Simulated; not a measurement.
Reactions of C$_{2}$H$_{6}$CdO, SMILES `C[CH2][Cd][OH]`.

Computed with an electronic-structure code on PBE0-D4/def2-TZVP structures; ΔE is electronic, products minus reactants. CCSD(T)/CBS is the MP2 limit (def2-TZVPP, def2-QZVPP) plus CCSD(T) − MP2 in def2-TZVPP, frozen cores. This one scheme is used for every species. Triplets are unrestricted, without spin–orbit coupling. Elements past krypton have def2 core potentials. For Br, Cd outer-core shells are correlated without core-valence functions, which leaves a few kJ/mol of doubt a bond. Scalar relativity is left out up to krypton. Each species was taken in one conformer, which may not be the lowest.

**Question.** Order these by ΔE at CCSD(T)/CBS, lowest first. (Estimate.)
A. `C[CH2][Cd][OH]` + silanol → `[OH][Cd][O][SiH3]` + ethane
B. `C[CH2][Cd][OH]` + NH₃ → `[NH2][Cd][OH]` + ethane
C. `C[CH2][Cd][OH]` + HBr → `[OH][Cd][Br]` + ethane
D. `C[CH2][Cd][OH]` + `C=C(N)O` → `C=C(O)NC` + `[CH3][Cd][OH]`
E. `C[CH2][Cd][OH]` → `[CH2]` (triplet) + `[CH3][Cd][OH]`
F. `C[CH2][Cd][OH]` + `O[SiH](F)[SiH3]` → `CO[SiH](F)[SiH3]` + `[CH3][Cd][OH]`
G. `C[CH2][Cd][OH]` + HCl → `C[CH2][Cd][Cl]` + H₂O
H. `C[CH2][Cd][OH]` + H₂O → `[OH][Cd][OH]` + ethane

**Answer.** C (-168.0 kJ/mol), G (-122.5 kJ/mol), A (-49.0 kJ/mol), H (-24.6 kJ/mol), B (-13.0 kJ/mol), D (+6.2 kJ/mol), F (+37.2 kJ/mol), E (+417.9 kJ/mol).

Largest T1 diagnostic: 0.017, for `[OH][Cd][OH]`.

Wall-clock times of runs on species here (2 to 12 atoms): PBE0-D4/def2-TZVPP single point (18 runs), 0.2 to 4.4 s each; PBE0-D4/def2-TZVP relaxation (18 runs), 0.65 s to 7.6 min each; MP2/def2-QZVPP single point (11 runs), 1.9 to 41 s each; PBE0-D4/def2-TZVP vibrational analysis (18 runs), 0.8 s to 5 min each. They ran on 2 to 4 threads of various AMD EPYC and Arm Neoverse processors (where recorded). Some hosts were shared, and the program was a development build.
